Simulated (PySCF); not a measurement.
C$_{2}$H$_{3}$O$_{3}$, charge -1, singlet, geometry from GFN2-xTB (a state made from the parent by changing its charge) (in this run its highest filled SCF level lies above zero, so its values depend strongly on the basis, on diffuse functions most of all); SCAN/6-31G** (PySCF).

Input for PySCF:
```python
from pyscf import gto, scf, dft

mol = gto.Mole()
mol.atom = '''
    C    -1.76589659   -0.11200047   -0.02743657
    O    -0.53735807   -0.74233537   -0.16976307
    C     0.66761693    0.10054869    0.02363803
    O     1.68793855   -0.54610880   -0.12263381
    O     0.45977678    1.27447752    0.29095665
    H    -1.60536946    0.94715191    0.21412266
    H    -2.34484808   -0.58188131    0.78119396
    H    -2.34296257   -0.18482680   -0.96100357
'''
mol.basis = '6-31g**'
mol.charge = -1
mol.verbose = 4
mol.build()

mf = dft.RKS(mol)
mf.xc = 'scan'
mf.grids.prune = dft.gen_grid.sg1_prune
mf.kernel()
mf.analyze()
```

It wrote (shortened):

```
PySCF version 2.14.0

[INPUT] verbose = 4
[INPUT] num. atoms = 8
[INPUT] num. electrons = 40
[INPUT] charge = -1
[INPUT] spin (= nelec alpha-beta = 2S) = 0
[INPUT] symmetry False subgroup None
[INPUT] Mole.unit = angstrom
[INPUT] Symbol           X                Y                Z      unit          X                Y                Z       unit  Magmom
[INPUT]  1 C     -1.765896590000  -0.112000470000  -0.027436570000 AA   -3.337060919403  -0.211650214123  -0.051847603097 Bohr   0.0
[INPUT]  2 O     -0.537358070000  -0.742335370000  -0.169763070000 AA   -1.015459583125  -1.402810541878  -0.320805708365 Bohr   0.0
[INPUT]  3 C      0.667616930000   0.100548690000   0.023638030000 AA    1.261613153823   0.190009486284   0.044669402824 Bohr   0.0
[INPUT]  4 O      1.687938550000  -0.546108800000  -0.122633810000 AA    3.189741574595  -1.031996066215  -0.231744314512 Bohr   0.0
[INPUT]  5 O      0.459776780000   1.274477520000   0.290956650000 AA    0.868852192634   2.408413464715   0.549828382621 Bohr   0.0
[INPUT]  6 H     -1.605369460000   0.947151910000   0.214122660000 AA   -3.033708608141   1.789857708259   0.404633184463 Bohr   0.0
[INPUT]  7 H     -2.344848080000  -0.581881310000   0.781193960000 AA   -4.431120674912  -1.099596312903   1.476242634564 Bohr   0.0
[INPUT]  8 H     -2.342962570000  -0.184826800000  -0.961003570000 AA   -4.427557577407  -0.349272032480  -1.816033552029 Bohr   0.0

nuclear repulsion = 173.649828680778
number of shells = 39
number of NR pGTOs = 156
number of NR cGTOs = 85
basis = 6-31g**
ecp = {}

******** <class 'pyscf.dft.rks.RKS'> ********
method = RKS
initial guess = minao
damping factor = 0
level_shift factor = 0
DIIS = <class 'pyscf.scf.diis.CDIIS'>
diis_start_cycle = 1
diis_space = 8
diis_damp = 0
SCF conv_tol = 1e-09
SCF conv_tol_grad = None
SCF max_cycles = 50
direct_scf = True
direct_scf_tol = 1e-13
XC library pyscf.dft.libxc version 7.1.2
    S. Lehtola, C. Steigemann, M. J. T. Oliveira, and M. A. L. Marques,  SoftwareX 7, 1–5 (2018)
XC functionals = scan
    J. Sun, A. Ruzsinszky, and J. P. Perdew,  Phys. Rev. Lett. 115, 036402 (2015)
    J. Sun, A. Ruzsinszky, and J. P. Perdew,  Phys. Rev. Lett. 115, 036402 (2015)
radial grids:
    Treutler-Ahlrichs [JCP 102, 346 (1995); DOI:10.1063/1.469408] (M4) radial grids

becke partition: Becke, JCP 88, 2547 (1988); DOI:10.1063/1.454033
pruning grids: <function sg1_prune>
grids dens level: 3
symmetrized grids: False
atomic radii adjust function: <function treutler_atomic_radii_adjust>
small_rho_cutoff = 0
Set gradient conv threshold to 3.16228e-05
Initial guess from minao.
tot grids = 44752
init E= -304.124706466733
  HOMO = -0.35349081486719  LUMO = -0.0355078584372337  gap/eV = 8.65276
cycle= 1 E= -303.34242763187  delta_E= 0.782  |g|= 1.22  |ddm|= 2.91
  HOMO = 0.20467323900396  LUMO = 0.283135771180212  gap/eV = 2.13507
cycle= 2 E= -302.838556633675  delta_E= 0.504  |g|=    2  |ddm|= 3.28
  HOMO = 0.0248588533146168  LUMO = 0.297820859575022  gap/eV = 7.42767
cycle= 3 E= -303.607179544812  delta_E= -0.769  |g|= 0.246  |ddm|= 2.54
  HOMO = 0.0225998872031585  LUMO = 0.277777824225087  gap/eV = 6.94375
cycle= 4 E= -303.617579390996  delta_E= -0.0104  |g|= 0.128  |ddm|= 0.316
  HOMO = 0.0175634406375398  LUMO = 0.275314497416197  gap/eV = 7.01376
cycle= 5 E= -303.620397856719  delta_E= -0.00282  |g|= 0.0455  |ddm|= 0.122
  HOMO = 0.0215116060254958  LUMO = 0.276491050389349  gap/eV = 6.93834
cycle= 6 E= -303.620801609148  delta_E= -0.000404  |g|= 0.0147  |ddm|= 0.0458
  HOMO = 0.021954995951269  LUMO = 0.276511858010228  gap/eV = 6.92685
cycle= 7 E= -303.620839859014  delta_E= -3.82e-05  |g|= 0.00609  |ddm|= 0.0163
  HOMO = 0.0215962144937198  LUMO = 0.276560922785002  gap/eV = 6.93794
cycle= 8 E= -303.620846883781  delta_E= -7.02e-06  |g|= 0.0012  |ddm|= 0.00511
  HOMO = 0.0215024901966125  LUMO = 0.276644466165679  gap/eV = 6.94277
cycle= 9 E= -303.620847157119  delta_E= -2.73e-07  |g|= 0.000366  |ddm|= 0.00125
  HOMO = 0.0215496169067584  LUMO = 0.276597652152818  gap/eV = 6.94021
cycle= 10 E= -303.620847192734  delta_E= -3.56e-08  |g|= 3.81e-05  |ddm|= 0.000453
  HOMO = 0.0215535415010684  LUMO = 0.276594448029413  gap/eV = 6.94002
cycle= 11 E= -303.620847193023  delta_E= -2.89e-10  |g|= 1.61e-05  |ddm|= 5.49e-05
  HOMO = 0.0215496434228668  LUMO = 0.276595717323039  gap/eV = 6.94016
Extra cycle  E= -303.620847192934  delta_E= 8.91e-11  |g|= 2.73e-05  |ddm|= 3.38e-05
converged SCF energy = -303.620847192934
**** SCF Summaries ****
Total Energy =                        -303.620847192934093
Nuclear Repulsion Energy =             173.649828680778484
One-electron Energy =                 -769.743612482831281
Two-electron Energy =                  292.472936609118733
Two-electron Coulomb Energy =          330.460090289637094
DFT Exchange-Correlation Energy =      -37.987153680518347
HOMO-LUMO gap [eV] =                     6.940157169783036
**** MO energy ****
MO #1   energy= -18.7491618319121  occ= 2
MO #2   energy= -18.6912883535205  occ= 2
MO #3   energy= -18.6823648608567  occ= 2
MO #4   energy= -9.94589247627696  occ= 2
MO #5   energy= -9.90403288357765  occ= 2
MO #6   energy= -0.816971461611667 occ= 2
MO #7   energy= -0.737325214420685 occ= 2
MO #8   energy= -0.705585658871281 occ= 2
MO #9   energy= -0.456985538475983 occ= 2
MO #10  energy= -0.294279912912415 occ= 2
MO #11  energy= -0.232597119486642 occ= 2
MO #12  energy= -0.221885850366091 occ= 2
MO #13  energy= -0.196683553920755 occ= 2
MO #14  energy= -0.155931538261272 occ= 2
MO #15  energy= -0.15009554842649  occ= 2
MO #16  energy= -0.0897084093013154 occ= 2
MO #17  energy= -0.0266927533939931 occ= 2
MO #18  energy= -0.0176957530288147 occ= 2
MO #19  energy= -0.00524626684699614 occ= 2
MO #20  energy= 0.0215496434228668 occ= 2
MO #21  energy= 0.276595717323039  occ= 0
MO #22  energy= 0.293756077055643  occ= 0
MO #23  energy= 0.326930510911518  occ= 0
MO #24  energy= 0.327094534284667  occ= 0
MO #25  energy= 0.347894642435928  occ= 0
MO #26  energy= 0.433804859083201  occ= 0
MO #27  energy= 0.548550862827059  occ= 0
MO #28  energy= 0.630938602439107  occ= 0
 ** Mulliken pop on meta-lowdin orthogonal AOs  **
 ** Mulliken pop  **
 ** Mulliken atomic charges  **
charge of    0C =     -0.10527
charge of    1O =     -0.46739
charge of    2C =      0.58219
charge of    3O =     -0.60714
charge of    4O =     -0.61836
charge of    5H =      0.10322
charge of    6H =      0.05623
charge of    7H =      0.05653

WARN: System has nonzero charge -1; the dipole moment is origin-dependent.
Location of origin: [0. 0. 0.]

Dipole moment(X, Y, Z, Debye): -3.76526, -0.12787, -0.03415
```
